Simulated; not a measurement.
Values are calculated unless marked as measured or tabulated.
Numerical settings for the thorium ion Th3+, [Rn] 5f1. Level of theory: Dirac Kohn-Sham, PBE, spin-unpolarised, spherical densities, finite nucleus; open shells are shared between the two j in proportion to 2j + 1; Fermi nuclear charge, rms radius 5.7848 fm (a radial shooting solver on a logarithmic mesh with Libxc functionals). The defaults (mesh step 0.008 in ln r, mesh end at 40 bohr or more with all orbitals vanishing there, Anderson mixing 0.5 over 9 steps, residual threshold near 1e-9 with the energy settled to 1e-9 hartree or 1e-11 of itself, here a cap of 91 iterations) give E = -26520.799 hartree and 5f7/2 at -22.250 eV in 15 iterations. Run on one thread of a shared host, so times are rough (Arm Neoverse N1): 0.25 s of CPU time, 0.25 s wall, 15 iterations on 2259 mesh points. Changes against that run (0 stands for a change within the tolerance of the run):

setting                    iterations  converged  E (mhartree)  e(5f7/2) (meV)  CPU (s)
mesh step in ln r 0.05             15        yes        +0.416          -0.061     0.06
mesh step in ln r 0.08              4         no      diverged               -     0.02
mesh step in ln r 0.2               4         no      diverged               -     0.01
mesh end (bohr) 3                  14        yes     +1.14e+03       +9.28e+03     0.22
mesh end (bohr) 12                 15        yes             0               0     0.24
residual threshold 1e-13           27        yes             0               0     0.34
residual threshold 0.01             9        yes             0           +5.03     0.19
mixing 2.5                         16        yes             0               0     0.27
linear mixing, mixing 0.2          89        yes             0               0        1
linear mixing, mixing 1            91         no     +1.03e+04       -4.24e+04      2.5
mixing history 2                   20        yes             0               0     0.29
iteration cap 8                     8         no             0           +5.03     0.15

Settings that end as converged yet miss the energy by more than 1 mhartree: mesh end (bohr) 3 (+1.14 hartree). A mesh that ends early acts as a hard wall.
